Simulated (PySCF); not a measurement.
Several orderings of computed values.

All species are isolated and taken at one optimised geometry, non-relativistic unless stated; the electronic structure was computed with PySCF and density fitting.

Dipoles, sizes and rotational constants follow the conformer. The torsions of the flexible species, by atom-mapped SMILES:
- `[CH3:1]/[CH:2]=[P:3]\[c:4]1[cH:5][cH:6][cH:7][o:8]1`: C2–P3–C4–C5 -175°
- `[CH:1]#[C:2][C:3](=[C:4]=[CH:5][C:6](=[O:7])[OH:8])[CH:9]=[O:10]`: C4–C5–C6–O7 179°, C2–C3–C9–O10 -178°, H–O8–C6–C5 -179°
- `[cH:1]1[cH:2][p:3][c:4]([CH:5]2[CH2:6][CH2:7]2)[o:8]1`: P3–C4–C5–C6 -36°
- `[CH3:1][O:2][C@@H:3]([CH3:4])[SiH:5]([Cl:6])[Cl:7]`: C1–O2–C3–C4 75°, O2–C3–Si5–Cl6 73°
- `[CH3:1]/[CH:2]=[P:3]/[c:4]1[cH:5][cH:6][o:7][cH:8]1`: C2–P3–C4–C5 32°
- `[N:1]#[C:2][CH2:3][CH:4]=[C:5]=[O:6]`: C2–C3–C4–C5 -108°
- `[CH3:1][O:2][c:3]1[cH:4][cH:5][cH:6][cH:7][p:8]1`: C1–O2–C3–C4 180°
- `[O:1]=[C:2]([OH:3])/[CH:4]=[C:5]1\[CH2:6][C@@H:7]1[F:8]`: O1–C2–C4–C5 -179°, H–O3–C2–O1 0°

The conformers of `C#C[P@]1(=O)C=CCC1` aren't listed.

Question: Rank by smallest rotational constant, highest first (GFN2-xTB).
A. `c1(pcco1)C1CC1`
B. `C#CC(=C=CC(=O)O)C=O`
C. `C(=P/c1occc1)/C`
D. `CO[C@@H](C)[SiH](Cl)Cl`

Answer: A (1.089 GHz), C (0.950 GHz), D (0.698 GHz), B (0.634 GHz).

Q: By how much do the two ends of that ranking differ?

A: By 0.455 GHz, between `c1cpc(C2CC2)o1` and `C#CC(=C=CC(=O)O)C=O`.

Question: Rank by lowest triplet excitation (Tamm–Dancoff), highest first (TDA B3LYP/def2-SVPD at GFN2-xTB geometries).
A. `C#C[P@]1(=O)C=CCC1`
B. `C/C=P\C1=CC=CO1`
C. `c1cpc(C2CC2)o1`
D. `O=C=CCC#N`
E. `c1cc(/P=C/C)co1`

Answer: A (4.29 eV), D (3.29 eV), C (3.11 eV), E (2.62 eV), B (2.46 eV).

Q: Give the two extremes of that set in kJ/mol.

A: `C/C=P\c1ccco1`: 238 kJ/mol; `C#C[P@]1(=O)C=CCC1`: 414 kJ/mol.

Question: Rank by HOMO–LUMO gap, lowest first (B3LYP/def2-SVPD at GFN2-xTB geometries).
A. `C/C=P\c1ccco1`
B. `c1cpc(C2CC2)o1`
C. `N#CCC=C=O`
D. `C/C=P/C1=COC=C1`
E. `C1C=C[P@](=O)(C1)C#C`

Answer: A (4.33 eV), D (4.63 eV), B (5.14 eV), C (5.35 eV), E (6.30 eV).

Question: Rank by static isotropic polarisability, lowest first (B3LYP/def2-SVPD at GFN2-xTB geometries).
A. `C/C=P/C1=COC=C1`
B. `C/C=P\C1=CC=CO1`
C. `C#C[P@]1(=O)C=CCC1`
D. `p1ccoc1C1CC1`
E. `N#CCC=C=O`

Answer: E (53.2 au), C (89.9 au), D (94.5 au), A (101.4 au), B (104.9 au).

Q: Give the two extremes of that set as polarisability volumes in Å³.

A: `N#CCC=C=O`: 7.88 Å³; `C/C=P\c1ccco1`: 15.55 Å³.

Question: Rank by HOMO energy, lowest first (B3LYP/def2-SVPD at GFN2-xTB geometries).
A. `C#C[P@]1(CCC=C1)=O`
B. `C/C=P/c1ccoc1`
C. `C/C=P\c1ccco1`
D. `N#CCC=C=O`

Answer: A (-7.52 eV), D (-7.35 eV), B (-6.26 eV), C (-6.06 eV).

Q: By how much do the two ends of that ranking differ?

A: By 1.46 eV, between `C/C=P\c1ccco1` and `C#C[P@]1(=O)C=CCC1`.

Question: Rank by electronic spatial extent ⟨r²⟩ about the centre of nuclear charge, highest first (CAM-B3LYP/def2-SVPD at GFN2-xTB geometries).
A. `CO[C@@H](C)[SiH](Cl)Cl`
B. `O=C(O)/C=C1\C[C@@H]1F`
C. `COc1ccccp1`
D. `C(C=O)(C#C)=C=CC(=O)O`
E. `C[NH3+]`

Answer: D (1728 bohr²), A (1591 bohr²), B (1150 bohr²), C (1102 bohr²), E (93 bohr²).

Q: Give the two extremes of that set in Å².

A: `C[NH3+]`: 26 Å²; `C#CC(=C=CC(=O)O)C=O`: 484 Å².

Wall time of the runs: TDDFT B3LYP/def2-SVPD (5 runs, 9 to 15 atoms), 12 s to 2.2 min each; TDDFT CAM-B3LYP/def2-SVPD (5 runs, 8 to 15 atoms), 4.8 s to 2 min each. They ran on one thread of Arm Neoverse V1 or Intel Xeon 6975P-C (where recorded). Each time covers all that its run computed. Some hosts were shared, so the times are rough.
